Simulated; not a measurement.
The same path of C2H6AlCl + H2 (12 atoms, charge 0, multiplicity 1) was run twice with different band settings. Lost on the way: Al1–C2, H11–H12. Made: Al1–H11, C2–H12.

Computed with RKS PBE/cc-pVDZ.

Relaxed end points:

```xyz
12
Properties=species:S:1:pos:R:3
Al 0.076 0.101 0.325
C 0.040 0.307 2.281
H -0.898 -0.087 2.723
H 0.900 -0.192 2.775
H 0.093 1.386 2.546
C 1.677 -0.045 -0.812
H 2.209 -1.003 -0.630
H 1.430 0.011 -1.891
H 2.400 0.767 -0.582
Cl -1.834 0.289 -0.692
H -0.656 -2.259 0.250
H -0.009 -2.420 0.642
```

```xyz
12
Properties=species:S:1:pos:R:3
Al -0.261 -0.577 -0.514
C 0.132 -0.252 2.410
H -0.366 -0.317 3.396
H 1.187 0.056 2.529
H -0.412 0.507 1.810
C 1.629 -0.135 -0.820
H 2.314 -0.863 -0.337
H 1.841 -0.154 -1.912
H 1.877 0.885 -0.458
Cl -1.715 1.006 -0.781
H -0.885 -2.040 -0.334
H 0.087 -1.259 1.946
```

Common settings: movable images 5; climbing image yes; spring 5.0 eV/Å²; optimiser quadratic models (default); start path through a guess of the saddle point; iteration limit 60; end points relaxed.

| run | force threshold |
| --- | --- |
| 1 | 0.05 eV/Å |
| 2 | 0.2 eV/Å |

Task: What does each run give, and how far can it be trusted?

Result: Run 1: converged after 23 iterations, highest image 1.069 eV above the first end. A vibrational analysis at the climbing image gives one clearly imaginary mode, 1215i cm⁻¹: a first-order saddle point.
Run 2: converged after 13 iterations, highest image 1.093 eV above the first end. The threshold of 0.2 eV/Å is loose, so the images may lie well off the minimum-energy path. Neighbouring images differ by up to 1.3 eV, so the band resolves the path poorly. The order of the stationary point at the top wasn't checked.
The orbitals stay closed-shell, which can raise the energy where a bond breaks towards radicals; this wasn't checked here.

Wall time of the runs: PBE/cc-pVDZ relaxation (2 runs, 12 atoms), 36 to 53 s each; PBE/cc-pVDZ vibrational analysis, 64 s; PBE/cc-pVDZ path search (2 runs, 12 atoms), 1.7 to 2.8 min each. They ran on 2 threads of AMD EPYC 7R13 (Zen 3). Launch command: `dft run input.yaml --threads 2 --pin off --max-ram 3072MiB --backend cpu --events-out ev --progress --plain --runs-dir out`. Each time covers all that its run computed. The hosts were shared, so the times are rough. The program was a development build.
